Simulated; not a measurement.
The ytterbium ion Yb8+, 62 electrons, occupied as [Kr] 4d9 4f9 5s2 5p6 (not the ground configuration). Method: scalar-relativistic Kohn-Sham, r2SCAN, spin-polarised, spherical densities, finite nucleus; open shells are filled with parallel spins first (spin-orbit coupling, left out, can overturn this in heavy ions); meta-GGA in the generalised Kohn-Sham scheme; Fermi nuclear charge, rms radius 5.3108 fm; computed with a radial shooting solver on a logarithmic mesh with Libxc functionals.

Unscreened Slater integrals over Kohn-Sham orbitals (cm^-1). They are taken over the spin-up orbitals.

integral,value
"F0(5p,5p)",167780
"F2(5p,5p)",91507
"F0(5p,4f)",203430
"F2(5p,4f)",67759
"G2(5p,4f)",26676
"G4(5p,4f)",22686
"F0(5p,5s)",175660
"G1(5p,5s)",119570
"F0(4f,4f)",334170
"F2(4f,4f)",166440
"F4(4f,4f)",106090
"F6(4f,4f)",76823
"F0(4f,5s)",220460
"G3(4f,5s)",31978
"F0(5s,5s)",185270

Derived for the open shells (J is the average intra-shell exchange parameter used in DFT+U). 4f: F4/F2 = 0.637, F6/F2 = 0.462, J = (286 F2 + 195 F4 + 250 F6)/6435 = 13600 cm^-1.

The run behind this needed 0.27 s on one thread (processor not recorded).
